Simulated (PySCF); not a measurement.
Compound: C₂H₅FSe.
InChI=1S/C2H5FSe/c3-1-2-4/h4H,1-2H2

Torsions of this conformer, `[F:1][CH2:2][CH2:3][SeH:4]`: F1–C2–C3–Se4 -177°, H–Se4–C3–C2 -69°.

The closed-shell ground state was solved at several levels (PySCF, density fitting, gas phase). The structure is a single PBE0-D3(BJ)/def2-SVP conformer in the gas phase; no vibrational or solvent corrections. The calculation is non-relativistic and has no spin–orbit coupling, an omission that weighs most on selenium.

```json
{"level": "PBE0/pcSseg-1", "basis functions": "117", "total energy (Eh)": "-2579.8572", "HOMO (eV)": "-6.88", "LUMO (eV)": "-0.03", "gap (eV)": "6.85", "dipole (D)": "0.95"}
{"level": "KT3/pcSseg-2", "basis functions": "241", "total energy (Eh)": "-2591.9483", "HOMO (eV)": "-5.80", "LUMO (eV)": "-1.25", "gap (eV)": "4.55", "dipole (D)": "0.77"}
{"level": "B3LYP/pcJ-1 (pcSseg-1 on Se)", "basis functions": "172", "total energy (Eh)": "-2580.4022", "HOMO (eV)": "-6.59", "LUMO (eV)": "-0.26", "gap (eV)": "6.33", "dipole (D)": "0.93"}
```

(1) What might B3LYP/def2-SVPD (144 basis functions) give for the same quantities?

(2) Over all these levels, which gives the widest orbital gap and which the narrowest?

(3) How far do the dipole and the HOMO energy spread over the levels?

Results:

(1) Total energy -2580.2328 Eh, HOMO -6.69 eV, LUMO -0.63 eV, gap 6.06 eV, dipole 0.87 D.

(2) PBE0/pcSseg-1 (global hybrid, 25 % exact exchange) has the widest, 6.85 eV, and KT3/pcSseg-2 (GGA) the narrowest, 4.55 eV. Functional and basis both differ between the two, so the spread mixes both effects.

(3) The dipole runs from 0.77 to 0.95 D (mean 0.88 D) and the HOMO from -6.88 to -5.80 eV.

Cost: 4 timed runs behind this (inputs of 9 atoms) needed 6.6 to 23 s of wall time each, on one thread (processor not recorded). Of these: PBE0/pcSseg-1 NMR shielding, 6.6 s; TDDFT B3LYP/def2-SVPD, 16 s; KT3/pcSseg-2 NMR shielding, 23 s. The times give a sense of scale, and aren't a controlled comparison.
